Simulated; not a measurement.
Reactions of C$_{2}$H$_{7}$BSi, SMILES `B1CC[SiH2]1`.

Computed with an electronic-structure code on PBE0-D4/def2-TZVP structures; ΔE is electronic, products minus reactants. CCSD(T)/CBS adds triple-zeta CCSD(T) − MP2 to the extrapolated MP2 energy (def2 sets, frozen cores). This one scheme is used for every species, atoms too. DFT in def2-TZVPP. No spin–orbit coupling; open shells (•) take unrestricted orbitals. Spin–orbit coupling would lower the free atoms: a little for B, C, Si. One conformer a species, not always the lowest.

```csv
reaction,CCSD/CBS(def2) (eV),PBE-D4 (eV)
`B1CC[SiH2]1` → `BC1C[SiH2]1`,-0.21,-0.31
`B1CC[SiH2]1` → `CC1B[SiH2]1`,0.56,0.36
`B1CC[SiH2]1` → `B/C=C/[SiH3]`,-0.16,0.03
`B1CC[SiH2]1` → `CB1C[SiH2]1`,0.07,-0.14
`B1CC[SiH2]1` → `B1C[SiH2]C1`,-1.11,-1.13
`B1CC[SiH2]1` + `[CH3][AlH][C](=O)S` → `S[SiH]1BCC1` + `[CH3][AlH][CH]=O`,-0.46,-0.21
`B1CC[SiH2]1` → B• + 2 C• + 7 H• + Si•,40.41,41.55
```

Problem. Give the CCSD(T)/CBS values in the same order. (Estimate.)

Solution. Computed: -0.27, 0.49, -0.16, 0.01, -1.14, -0.40, 40.88 eV.

Largest T1 diagnostic: 0.016, for `[CH3][AlH][C](=O)S`.

Wall times of runs on species here (9 to 12 atoms): PBE-D4/def2-TZVPP single point (9 runs), 2.5 to 4.6 s each; CCSD(T)/def2-TZVPP single point (9 runs), 69 s to 9.8 min each. They ran on 2 to 4 threads of Arm Neoverse V1 or Arm Neoverse V2. The hosts were shared, and the program was a development build.
